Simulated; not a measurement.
Reactions of `Cl[SiH]1CO1`.

Isolated molecules relaxed with PBE0-D4/def2-TZVP; ΔE leaves out vibrations. CBS: MP2 limit from def2 TZ/QZ plus the TZ coupled-cluster correction, frozen cores. Functionals use def2-TZVPP. def2 core potentials past Kr. For Br, Ge, I, Te outer-core shells are correlated without core-valence functions, which leaves a few kJ/mol of doubt a bond. Scalar relativity is left out up to krypton. Each species was taken in one conformer, which may not be the lowest.

```tsv
reaction	ωB97M-V (kJ/mol)	MP2/CBS(def2) (kJ/mol)
`Cl[SiH]1CO1` + `CCB(C)O` → `CB(O)[SiH]1CO1` + `CCCl`	179	185
`Cl[SiH]1CO1` + `[SiH3]C(Cl)I` → `[SiH3][SiH]1CO1` + `ClC(Cl)I`	185	192
`Cl[SiH]1CO1` + `C[O][AlH][O]C` → `CO[Si]1(Cl)CO1` + `C[O][AlH2]`	28	30
`Cl[SiH]1CO1` + `[GeH3][CH2][TeH]` → `[TeH][SiH]1CO1` + `Cl[CH2][GeH3]`	74	78
`Cl[SiH]1CO1` + `[CH3][Al]([SH])[Br]` → `C[SiH]1CO1` + `[SH][Al]([Cl])[Br]`	-56	-58
`Cl[SiH]1CO1` + `NC[NH][AlH2]` → `[AlH2][NH][Si]1(Cl)CO1` + CH₃NH₂	-136	-143
`Cl[SiH]1CO1` + `C=C1[SiH2]C1Br` → `Br[SiH]1CO1` + `C=C1[SiH2]C1Cl`	16	18
`Cl[SiH]1CO1` + `FC(F)N[SiH3]` → `[SiH3]N[SiH]1CO1` + `FC(F)Cl`	57	55
`Cl[SiH]1CO1` + `CBCOC` → `C[Si]1(Cl)CO1` + `BCOC`	-2	-3
`Cl[SiH]1CO1` + `[SiH3]S[SiH2]S` → `[SiH3]S[SiH]1CO1` + `S[SiH2]Cl`	-1	0
```

(1) Give the CCSD(T)/CBS values in the same order. (Estimate.)

Largest T1 diagnostic: 0.015, for `CB(O)[SiH]1CO1`.

Answers

(1) The calculation gave: 176, 182, 29, 75, -58, -137, 16, 55, -1, -1 kJ/mol.

Wall-clock times of runs on species here (5 to 14 atoms): PBE0-D4/def2-TZVPP single point (31 runs), 0.9 to 8.6 s each; wB97M-V/def2-TZVPP single point (31 runs), 3.4 to 24 s each; PBE0-D4/def2-TZVP relaxation (31 runs), 4.4 s to 2 min each; PBE0-D4/def2-TZVP vibrational analysis (20 runs), 25 s to 4.4 min each. They ran on 2 to 4 threads of various AMD EPYC, Arm Neoverse and Intel Xeon processors (where recorded). Some hosts were shared with other jobs. The program was a development build.
